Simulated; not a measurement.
All-electron atom: Pr2+ in [Xe] 4f2.5 6s0.5 (fractional occupations, a model configuration).

All-electron calculation, Dirac Kohn-Sham, PBEsol, spin-unpolarised, spherical densities, finite nucleus; open shells are shared between the two j in proportion to 2j + 1; Fermi nuclear charge, rms radius 4.8919 fm. Program: a radial shooting solver on a logarithmic mesh with Libxc functionals.

Energy parts (hartree):
| part | energy |
|---|---|
| total | -9238.0642 |
| kinetic | 9934.8499 |
| electron-nucleus | -22509.7657 |
| Hartree | 3549.5338 |
| exchange-correlation | -212.6822 |

Orbitals (lengths in bohr, moments of r in powers of bohr):
| orbital | occ. | eigenvalue (hartree) | <r^4> | <r> | small-component weight |
|---|---|---|---|---|---|
| 1s1/2 | 2 | -1535.117 | 1.648e-06 | 0.02410 | 4.78e-02 |
| 2s1/2 | 2 | -247.4034 | 0.0002693 | 0.1026 | 1.04e-02 |
| 2p1/2 | 2 | -233.8960 | 0.0001689 | 0.08607 | 1.04e-02 |
| 2p3/2 | 4 | -216.1872 | 0.0002123 | 0.09238 | 9.80e-03 |
| 3s1/2 | 2 | -53.87386 | 0.01089 | 0.2721 | 3.20e-03 |
| 3p1/2 | 2 | -48.12397 | 0.01009 | 0.2618 | 3.15e-03 |
| 3p3/2 | 4 | -44.61641 | 0.01199 | 0.2741 | 2.97e-03 |
| 3d3/2 | 4 | -34.56915 | 0.009079 | 0.2453 | 2.85e-03 |
| 3d5/2 | 6 | -33.81293 | 0.009580 | 0.2491 | 2.80e-03 |
| 4s1/2 | 2 | -11.20765 | 0.2782 | 0.6222 | 9.95e-04 |
| 4p1/2 | 2 | -9.05491 | 0.3250 | 0.6397 | 9.27e-04 |
| 4p3/2 | 4 | -8.29626 | 0.3850 | 0.6676 | 8.66e-04 |
| 4d3/2 | 4 | -4.75831 | 0.5913 | 0.7200 | 7.17e-04 |
| 4d5/2 | 6 | -4.62489 | 0.6246 | 0.7300 | 7.01e-04 |
| 5s1/2 | 2 | -2.00559 | 9.105 | 1.489 | 2.17e-04 |
| 5p1/2 | 2 | -1.42054 | 14.95 | 1.666 | 1.74e-04 |
| 5p3/2 | 4 | -1.31163 | 18.06 | 1.747 | 1.59e-04 |
| 4f5/2 | 1.07143 | -0.65454 | 6.311 | 1.069 | 3.62e-04 |
| 4f7/2 | 1.42857 | -0.64083 | 6.667 | 1.082 | 3.56e-04 |
| 6s1/2 | 0.5 | -0.51745 | 318.0 | 3.652 | 4.18e-05 |

The highest occupied level is 6s1/2 at -14.080 eV. The electron density at the nucleus is 4.163e+05 e/bohr^3.

Timing: the run behind this took 0.14 s of wall time on one thread of Intel Xeon Platinum 8375C. The host was shared with other jobs, which can slow a run.
